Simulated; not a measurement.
`B[C@@H](F)[C@H](O)F` + `CC=N` → `BN=CC` + `OC(F)CF`  (ligand exchange at a B–C bond)

Program: an electronic-structure code. Geometries: PBE0-D4/def2-TZVP. ΔE: electronic, gas phase. CCSD(T)/CBS adds triple-zeta CCSD(T) − MP2 to the extrapolated MP2 energy (def2 sets, frozen cores). One conformer a species, not always the lowest.

```
              species  MP2/def2-QZVPP energy (Eh)
`B[C@@H](F)[C@H](O)F`                  -378.48094
               `CC=N`                  -133.71457
              `BN=CC`                  -159.11246
            `OC(F)CF`                  -353.13258
```

Question: Work out ΔE.

Answer: ΔE = (-159.11246) + (-353.13258) − (-378.48094) − (-133.71457) = -0.04953 Eh = -31.1 kcal/mol. CCSD(T)/CBS gives -30.3 kcal/mol.

Largest T1 diagnostic among the species: 0.015.

In def2-TZVPP, CCSD(T) changes the Hartree–Fock value by −2.8 kcal/mol (the triples alone add −0.7 kcal/mol) and MP2 changes it by −3.6 kcal/mol. From PBE to PBE0 (25 % exact exchange), in def2-TZVPP and without D4, ΔE moves by +2.1 kcal/mol.

Wall-clock times of runs on species here: PBE0-D4/def2-TZVP vibrational analysis (3 runs), 29 s to 1.9 min each. They ran on 2 threads of Arm Neoverse V2 (where recorded). Some shared hosts; development build.
